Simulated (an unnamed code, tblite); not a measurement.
Removing and adding an electron: [W(C7H7)(CO)3]+ (C₁₀H₇O₃W⁺). The state is a singlet with charge 1. Geometry: r2SCAN-D4/def2-SVP. The unnamed code, gas phase; energy differences of separate SCF runs; the oxidised species was run as a doublet alone; the reduced species was run as a doublet alone.

```xyz
21

W    -0.5226    0.0101    0.3812
C     0.0703   -0.9673   -1.6999
C    -0.0567    0.4179   -1.9159
C     0.4962    1.4858   -1.1415
C     1.3500    1.4313   -0.0161
C     1.7835    0.2709    0.6802
C     1.5839   -1.1054    0.3695
C     0.7950   -1.6454   -0.6676
H    -0.5267   -1.6087   -2.3551
H    -0.7383    0.7176   -2.7173
H     0.1712    2.4892   -1.4350
H     1.6019    2.3902    0.4450
H     2.3244    0.4627    1.6127
H     1.9926   -1.8219    1.0874
H     0.6693   -2.7326   -0.6469
C    -1.9267   -1.4454    0.6396
O    -2.7085   -2.2695    0.7778
C    -2.0940    1.3055    0.3451
O    -2.9715    2.0399    0.3172
C    -0.6236    0.2262    2.4010
O    -0.6696    0.3489    3.5385
```

In the def2 sets W takes a core potential; there is no spin–orbit coupling. The xTB rows come from tblite. HOMO above LUMO, or a gap near zero within one spin, warns that the state may not be the lowest or that an electron is smeared out.

```
           level  −HOMO (eV)  vertical IE (eV)  −LUMO (eV)  vertical EA (eV)  HOMO–LUMO gap (eV)  IE − EA (eV)                                  remarks
        GFN1-xTB       15.84             18.34       13.88             11.53                1.97          6.81                                        –
        GFN2-xTB       14.62             17.01       12.85             10.50                1.77          6.51                                        –
 PBE-D4/def2-SVP        9.98             12.45        7.67              5.41                2.31          7.04  gap within one spin near zero (doublet)
PBE0-D4/def2-SVP       10.98             12.45        6.94              5.41                4.04          7.04                                        –
```

   Raw xTB energy differences between charge states are shifted by several eV; the methods need an empirical correction for them.

Wall-clock times with 21 atoms in the input: PBE-D4/def2-SVP single point in the unnamed code (3 runs), 5.5 to 40 s each on 4 threads; PBE0-D4/def2-SVP single point in the unnamed code (3 runs), 11 to 50 s each on 4 threads. They ran on Arm Neoverse V2. The hosts were shared, so the times are rough. The unnamed code was a development build.
